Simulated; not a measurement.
Values are calculated unless marked as measured or tabulated.
Trend from Tl to U: ionisation energy by Delta-SCF between NIST ground configurations, and size. Code: a radial shooting solver on a logarithmic mesh with Libxc functionals. Model: Dirac Kohn-Sham, PBEsol, spin-unpolarised, spherical densities, finite nucleus; open shells fill j = l - 1/2 first; Fermi nuclear charge, rms radius of each element as measured or else 0.836 A^(1/3) + 0.57 fm.

species     configuration  configuration of the ion  IE (eV)  NIST (eV)       kind  -e(HOMO) (eV)  r at 0.001 e/bohr^3 (bohr)
Tl               [Hg] 6p1                      [Hg]    5.955      6.108       exp.  2.843 (6p1/2)                        4.51
Pb               [Hg] 6p2                  [Hg] 6p1    7.399      7.417       exp.  4.018 (6p1/2)                        4.61
Bi               [Hg] 6p3                  [Hg] 6p2    6.939      7.286       exp.  3.723 (6p3/2)                        4.69
Po               [Hg] 6p4                  [Hg] 6p3    8.233      8.418       exp.  4.769 (6p3/2)                        4.69
At               [Hg] 6p5                  [Hg] 6p4    9.486      9.318       exp.  5.791 (6p3/2)                        4.64
Rn                   [Rn]                  [Hg] 6p5   10.718     10.749       exp.  6.808 (6p3/2)                        4.57
Fr               [Rn] 7s1                      [Rn]    3.968      4.073       exp.  2.172 (7s1/2)                        4.91
Ra               [Rn] 7s2                  [Rn] 7s1    5.465      5.278       exp.  3.304 (7s1/2)                        5.52
Ac           [Rn] 6d1 7s2                  [Rn] 7s2    5.371      5.380       exp.  2.431 (6d3/2)                        5.54
Th           [Rn] 6d2 7s2              [Rn] 6d1 7s2    6.465      6.307       exp.  3.284 (6d3/2)                        5.45
Pa       [Rn] 5f2 6d1 7s2              [Rn] 5f2 7s2    5.671        5.9  semi-emp.  2.413 (5f5/2)                        5.41
U        [Rn] 5f3 6d1 7s2              [Rn] 5f3 7s2    5.705      6.194       exp.  2.550 (6d3/2)                        5.36

Reference values: NIST Atomic Spectra Database (exp. = measured, semi-emp. = semi-empirical, theory = theoretical value adopted there). Spin polarisation and multiplet splitting are left out, so open shells lie too high by an amount that depends on their filling.

Beside tabulated values, note that spin-unpolarised runs miss the spin-polarisation part of the exchange energy of open shells.

Cost: 24 timed runs behind this took 0.13 to 0.16 s of wall time each (median 0.14 s), on one thread (processor not recorded).
